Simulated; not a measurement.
Input (B3LYP/def2-TZVPD):

Input:
```yaml
crystal:
  periodic: [false, false, false]
  atoms:
    - {symbol: C, position_ang: [-1.02151573, -0.28340940, 0.11314712]}
    - {symbol: C, position_ang: [0.42085633, -0.09364926, 0.23265064]}
    - {symbol: Cl, position_ang: [1.25187985, -1.67597572, 0.23180861]}
    - {symbol: Cl, position_ang: [1.06718525, 0.94459575, -1.13853656]}
    - {symbol: Cl, position_ang: [-2.06346982, 0.89755613, 0.75171762]}
    - {symbol: H, position_ang: [-1.44709570, -0.99713223, -0.57459344]}
    - {symbol: H, position_ang: [0.70593248, 0.43448974, 1.13498269]}
basis:
  gaussian:
    orbitals: def2-TZVPD
hamiltonian:
  xc: {name: B3LYP}
magnetization: {spin_polarized: true, initial_magnetization: 1}
output: {forces: true}
```

Output:

```
Functional definition: B3LYP
integrals: 0.20 GiB planned
1338 factors; their error is unknown
mean field: 2.23 GiB planned
mean field evaluation 1: about -39671.3763 eV, gradient 3.1e1 eV
mean field evaluation 2: about -39663.3568 eV, gradient 5.0e1 eV
mean field evaluation 4: about -39676.0408 eV, gradient 2.7e0 eV
mean field evaluation 8: about -39676.0775 eV, gradient 1.3e-1 eV
mean field evaluation 16: about -39676.1320 eV, gradient 5.3e-4 eV
mean field -39676.13200264 eV, -1458.0709576488 hartree, gradient 3.3e-5 eV, S^2 0.755248; 0 other end points of the search recorded, 0 dependent functions left out
the calculation of the forces begins
reference -39676.13231568 eV, -1458.0709691528 hartree; 33, 32 occupied and 197, 198 virtual orbitals, 1338 factors
Total energy: -39676.13231568 eV, -1458.0709691528 hartree
Atom 0 at    -1.021516    -0.283409     0.113147 Å, force    -0.010432     0.006251    -0.003204 eV/Å
Atom 1 at     0.420856    -0.093649     0.232651 Å, force    -0.006200    -0.003945     0.008970 eV/Å
Atom 2 at     1.251880    -1.675976     0.231809 Å, force     0.028993    -0.035703     0.006847 eV/Å
Atom 3 at     1.067185     0.944596    -1.138537 Å, force     0.040095     0.028729    -0.037375 eV/Å
Atom 4 at    -2.063470     0.897556     0.751718 Å, force    -0.047829     0.009823     0.018198 eV/Å
Atom 5 at    -1.447096    -0.997132    -0.574593 Å, force    -0.017063    -0.008499    -0.001671 eV/Å
Atom 6 at     0.705932     0.434490     1.134983 Å, force     0.012436     0.003344     0.008234 eV/Å
Dipole moment:    -0.197655    -0.041977     0.151275 e Å
```

It need not be the lowest isomer of its formula.
